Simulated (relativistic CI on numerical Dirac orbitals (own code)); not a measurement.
# Electric-dipole transitions in Pa9+

Calculated at this level of theory: Dirac-Coulomb-Breit CI, KLI orbitals optimised for each configuration, model QED (radiative potential, 1s self-energy scaled to tabulated hydrogen-like ionisation energies), unscaled Slater integrals (own radial code, finite nucleus).

Configuration list (outside the closed core [Xe] 4f14 5d10): 6s²6p², 6s²6p5f, 6s6p³, 6s²6p6d, 6p⁴, 6s²5f6d, 6s6p²6d, 6s²6p6f, 6s6p5f², 6s6p²5f, 6s²5f7s, 6s²6p7s, 6p³5f, 6s²5f², 6s5f²6d, 6s5f³, 6s²6d², 6s6d³, 6s5f6d², 6p²5f², 6p5f³, 6p5f²6d, 6p5f²6f. Double excitations out of closed p, d and f shells are left out; levels of such configurations are missing from the list, as are those of other unlisted configurations, and high levels can miss mixing partners.

```tsv
λ vac (nm)	Lower	Upper	A (s⁻¹)	log gf	S velocity/length
27.984	6s²6p² ³P1 [2]	6s²6p7s ³P°1 [78]	7.01e+10	0.39	0.89
28.808	6s²6p² ³P0 [1]	6s²6p6d ³D°1 [28]	9.98e+10	0.57	0.94
28.900	6s²6p² ¹D2 [3]	6s²6p6d ³D°3 [74]	5.38e+10	0.67	0.92
28.971	6s²6p5f ³D3 [6]	6s²5f6d ³P°2 [156]	6.46e+10	0.61	0.76
29.255	6s²6p5f ³G3 [4]	6s²5f6d ³H°4 [137]	4.93e+10	0.76	0.82
29.298	6s²6p5f ³G4 [7]	6s²5f6d ³H°5 [154]	4.51e+10	0.81	0.82
33.860	6s²6p5f ³F2 [5]	6s²6p6d ¹F°3 [89]	3.52e+10	0.63	0.84
34.767	6s²6p5f ³G5 [14]	6s6p²5f ³F°4 [191]	3.90e+10	0.80	0.73
34.858	6s²6p² ³P2 [8]	6s6p³ ³P°2 [93]	4.35e+10	0.60	0.91
35.196	6s²6p² ¹D2 [3]	6s6p³ ¹D°2 [44]	3.90e+10	0.56	0.91
35.594	6s²6p5f ³G3 [4]	6s6p²5f ¹D°2 [82]	3.08e+10	0.47	0.75
35.679	6s²6p5f ³G4 [7]	6s6p²5f ³F°3 [86]	4.14e+10	0.74	0.74
36.134	6s²6p5f ³D3 [6]	6s6p²5f ³G°4 [85]	3.03e+10	0.73	0.83
36.473	6s²6p5f ¹G4 [18]	6s6p²5f ¹G°4 [186]	4.26e+10	0.88	0.88
36.891	6s²6p5f ³G5 [14]	6s²5f6d ¹H°5 [174]	2.48e+10	0.75	0.88
36.939	6s²6p5f ¹F3 [11]	6s²5f6d ³G°4 [161]	2.86e+10	0.72	0.80
36.954	6s²6p² ³P1 [2]	6s²6p6d ³P°2 [35]	3.68e+10	0.58	0.92
37.327	6s²6p5f ³G5 [14]	6s²5f6d ³H°6 [170]	4.82e+10	1.12	0.80
37.424	6s²6p5f ³F4 [12]	6s²5f6d ³G°5 [163]	4.25e+10	0.99	0.81
37.779	6s²6p² ¹D2 [3]	6s²6p6d ³F°3 [36]	2.25e+10	0.53	0.93
```

Terms are leading LS components. Brackets give the number of a level in order of energy, since labels repeat. The list gives strong lines, with weight on those to low levels, among the lowest 200 of 2741 levels, so that lines to higher ones, which can be the strongest, are missing. Levels whose partners in the same complex of configurations lie outside the list can be far off, and so can their lines. Rates are taken at the computed energies, electric ones in the length gauge. A velocity-to-length ratio far from 1 marks an uncertain rate.

At this charge transitions that keep the count of f electrons are usually good to a few per cent. Levels and lines within the n = 5 or 6 shells can be off by up to 10 % or somewhat more, and those that change n by about 2 %, since core polarisation is missing. Levels that differ in their count of f electrons can be misplaced by several ten thousand cm⁻¹, since the correlation energy of f electrons is missing or only estimated; rates across such gaps can be off by orders of magnitude.

LS names give the leading component of a level, which can be under half, so a name can repeat, a term be missing and a line seem to break the LS rules.

Timing: the calculation behind this took 5.2 s of wall time on one thread of AMD EPYC 7R43 (Zen 3). The host was shared, so the time is rough.
